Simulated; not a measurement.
Cost against result

Saddle point of CH₁₅NO₃Si₄, singlet (CH₁₂O₃Si₄ ([CH3][Si]([O][SiH3])([O][SiH3])[O][SiH3]) + NH₃ → CH₁₁NO₂Si₃ ([CH3][Si]([NH2])([O][SiH3])[O][SiH3]) + SiH₄O ([OH][SiH3]); bonds formed: Si1–N10, O2–H9; bonds broken: Si1–O2, H9–N10), PBE0-D4/def2-TZVP structure:

```
atom    x (Å)    y (Å)    z (Å)
 Si1  -0.1904   0.6354   0.8493
  O2   0.8238  -0.1212  -1.0249
 Si3   1.3554  -1.4020  -1.8520
  O4  -1.0786   1.3995  -0.2652
 Si5  -1.1397   1.3116  -1.9236
  O6  -0.3586  -0.9253   1.2509
 Si7  -0.9994  -2.3646   0.7898
  C8  -0.6873   1.5093   2.4220
  H9   1.8001   0.7493  -0.1357
 N10   1.6231   1.1548   0.8310
 H11   1.5181  -2.6082  -0.9765
 H12   0.4453  -1.7936  -2.9680
 H13   2.7036  -1.1348  -2.4457
 H14   0.0331   1.9381  -2.5789
 H15  -1.4417  -0.0388  -2.4485
 H16  -2.3155   2.1716  -2.2454
 H17  -2.2872  -2.5484   1.5093
 H18  -0.0632  -3.4451   1.1801
 H19  -1.2554  -2.3969  -0.6709
 H20  -0.5576   2.5928   2.3483
 H21  -1.7456   1.3256   2.6232
 H22  -0.1249   1.1495   3.2883
 H23   1.7675   2.1562   0.9019
 H24   2.1755   0.6854   1.5410
```

Barriers are electronic and count from the start structure reached by relaxing down the imaginary mode.

Computed with an electronic-structure code (basis: as named in each row); correlated methods freeze the cores. B3LYP uses VWN-RPA correlation. Extrapolation: Hartree–Fock as exp(−7.88 √X), correlation as X^−2.97.

Times are rough, for one single point on 4 threads of a shared host (AMD EPYC 7R13), with one NVIDIA H100 (or a share of it) where marked.

The estimate by CCSD(T) at an estimated basis limit (MP2 extrapolated from triple and quadruple zeta, plus CCSD(T) − MP2 in triple zeta) is 38.21 kcal/mol.

| method | basis | time (s) | barrier (kcal/mol) | method less estimate |
| --- | --- | --- | --- | --- |
| HF | STO-3G | under 1 | 67.49 | 29.28 |
| PBE-D4 | STO-3G | 1 | 18.99 | -19.21 |
| SPW92 | def2-SVP | 2 | 19.07 | -19.14 |
| B3LYP-D4 | 6-31G | 3 | 23.52 | -14.68 |
| PBE-D4 | def2-SVP | 3 | 26.99 | -11.22 |
| SPW92 | def2-TZVPP | 4 (H100) | 23.88 | -14.32 |
| wB97X-V | def2-TZVPP | 4 (H100) | 37.92 | -0.28 |
| PBE0-D4 | def2-SVP | 4 | 30.38 | -7.83 |
| wB97M-V | def2-TZVPP | 5 (H100) | 36.59 | -1.62 |
| PBE-QIDH | def2-TZVPP | 5 (H100) | 37.27 | -0.93 |
| r2SCAN-D4 | def2-TZVPP | 5 (H100) | 35.43 | -2.78 |
| PBE-D4 | def2-TZVPP | 6 (H100) | 31.73 | -6.48 |
| BLYP-D4 | def2-TZVPP | 6 (H100) | 35.59 | -2.62 |
| B3LYP-D4 | def2-TZVPP | 6 (H100) | 38.25 | 0.04 |
| B2PLYP | def2-TZVPP | 6 (H100) | 40.16 | 1.95 |
| B97M-V | def2-TZVPP | 6 (H100) | 38.62 | 0.41 |
| CAM-B3LYP-D4 | def2-TZVPP | 8 (H100) | 38.98 | 0.77 |
| RPA on PBE | def2-TZVPP | 8 (H100) | 38.95 | 0.74 |
| PBE0-D4 | def2-TZVPP | 8 (H100) | 35.10 | -3.11 |
| r2SCAN0-D4 | def2-TZVPP | 9 (H100) | 37.49 | -0.71 |
| BHLYP-D4 | def2-TZVPP | 11 (H100) | 42.03 | 3.82 |
| wB97M-V | def2-SVP | 14 | 31.88 | -6.33 |
| CCSD(T) | def2-SVP | 23 (H100) | 36.49 | -1.71 |
| MP2 | def2-QZVPP | 37 (H100) | 37.11 | -1.10 |
| CCSD(T) | def2-TZVPP | 180 (H100) | 38.43 | 0.23 |

All methods are single points on the PBE0-D4 structures.

T1 diagnostic: at most 0.013.

Labels in which every atom is bracketed show which atoms are joined, not bond orders.
